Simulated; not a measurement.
Task: Lv, 116 electrons, occupied as [Rn] 5f14 6d10 7s1.75 7p4.25 (fractional occupations, a model configuration). Method: non-relativistic Kohn-Sham, LDA (Slater exchange, Perdew-Wang correlation), spin-polarised, spherical densities, point nucleus; open shells are filled with parallel spins first (spin-orbit coupling, left out, can overturn this in heavy ions); relativity is left out, which matters for an element this heavy; computed with a radial shooting solver on a logarithmic mesh with Libxc functionals. Some entries of the table are withheld. Estimate them.

| orbital | occ. | eigenvalue (eV) | <r> (bohr) |
|---|---|---|---|
| 1s up | 1 | -162489.7 | 0.01302 |
| 1s down | 1 | -162489.6 | 0.01302 |
| 2s up | 1 | -29563.73 | 0.05404 |
| 2s down | 1 | -29563.72 | 0.05404 |
| 2p up | 3 | -28822.18 | 0.04545 |
| 2p down | 3 | -28822.17 | 0.04545 |
| 3s up | 1 | -8076.682 | 0.1322 |
| 3s down | 1 | -8076.671 | 0.1322 |
| 3p up | 3 | -7693.859 | 0.1247 |
| 3p down | 3 | -7693.847 | 0.1247 |
| 3d up | 5 | -6975.594 | 0.1071 |
| 3d down | 5 | -6975.582 | 0.1071 |
| 4s up | 1 | -2338.635 | 0.2715 |
| 4s down | 1 | -2338.618 | 0.2715 |
| 4p up | 3 | -2147.699 | 0.2681 |
| 4p down | 3 | -2147.681 | 0.2681 |
| 4d up | 5 | -1787.505 | 0.2586 |
| 4d down | 5 | -1787.487 | 0.2586 |
| 4f up | 7 | -1278.570 | 0.2367 |
| 4f down | 7 | -1278.554 | 0.2367 |
| 5s up | 1 | -604.1039 | 0.5248 |
| 5s down | 1 | -604.0728 | 0.5248 |
| 5p up | 3 | -518.7049 | 0.5351 |
| 5p down | 3 | -518.6723 | 0.5351 |
| 5d up | 5 | -362.2698 | 0.5590 |
| 5d down | 5 | -362.2338 | 0.5590 |
| 5f up | 7 | -158.4722 | 0.6163 |
| 5f down | 7 | -158.4284 | 0.6163 |
| 6s up | 1 | -114.3616 | 1.062 |
| 6s down | 1 | -114.2723 | 1.062 |
| 6p up | 3 | -83.9336 | 1.135 |
| 6p down | 3 | -83.8288 | 1.134 |
| 6d up | 5 | (1) | 1.365 |
| 6d down | 5 | (2) | 1.360 |
| 7s up | 1 | -12.4772 | 2.569 |
| 7s down | 0.75 | -11.6211 | 2.571 |
| 7p up | 3 | (3) | 3.102 |
| 7p down | 1.25 | (4) | 3.157 |

Result: 
(1) 6d up eigenvalue (eV): -34.1492
(2) 6d down eigenvalue (eV): -33.9416
(3) 7p up eigenvalue (eV): -6.0780
(4) 7p down eigenvalue (eV): -5.2482

Time and hardware: the calculation behind this took 0.38 s of wall time on one thread (processor not recorded).
